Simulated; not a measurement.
`[Li][O][Si](C)(C)C` + `Cl[Si](Cl)(Cl)[SeH]` → `C[Si](C)(C)[Se][Si](Cl)(Cl)Cl` + `[Li][OH]`  (ligand exchange at the Si–O bond)

Program: an electronic-structure code. Geometries: PBE0-D4/def2-TZVP. ΔE: electronic, gas phase. CCSD(T)/CBS adds triple-zeta CCSD(T) − MP2 to the extrapolated MP2 energy (def2 sets, frozen cores). Functionals use def2-TZVPP. For Li, Se outer-core shells are correlated without core-valence functions, which leaves a few kJ/mol of doubt a bond. Scalar relativity is left out up to krypton. One conformer a species, not always the lowest.

```tsv
level	ΔE (kJ/mol)	difference from CCSD(T)/CBS
r2SCAN0-D4	48.7	3.4
ωB97M-V	46.9	1.6
B2PLYP	59.6	14.3
r2SCAN	54.4	9.1
LC-ωPBE	54.2	8.9
CCSD/def2-SVP	61.4	16.1
SCS-MP2/def2-TZVPP	52.6	7.3
CCSD/def2-TZVPP	59.2	13.9
HF/def2-QZVPP	86.6	41.3
MP2/CBS(def2)	32.2	-13.1
CCSD(T)/CBS	45.3	0
```

Largest T1 diagnostic among the species: 0.013.

At CCSD(T), def2-SVP lies +12.3 kJ/mol from the extrapolated value and def2-TZVPP +8.5 kJ/mol. In def2-TZVPP, CCSD(T) changes the Hartree–Fock value by −30.7 kJ/mol (the triples alone add −5.4 kJ/mol) and MP2 changes it by −43.8 kJ/mol.

CCSD(T)/CBS has its own doubt, a few kJ/mol and more with outer-core shells, so smaller differences from it don't rank the levels.

Wall-clock times of runs on species here (3 to 15 atoms): CCSD(T)/def2-QZVPP single point, 3.2 s on 2 threads; PBE0-D4/def2-TZVP vibrational analysis (3 runs), 5.5 s to 3.7 min each on 2 to 4 threads, plus one NVIDIA H100 GPU for one of the runs. They ran on AMD EPYC 7R13 or Intel Xeon at 2.8 GHz. The hosts and some GPUs were shared, and the program was a development build.
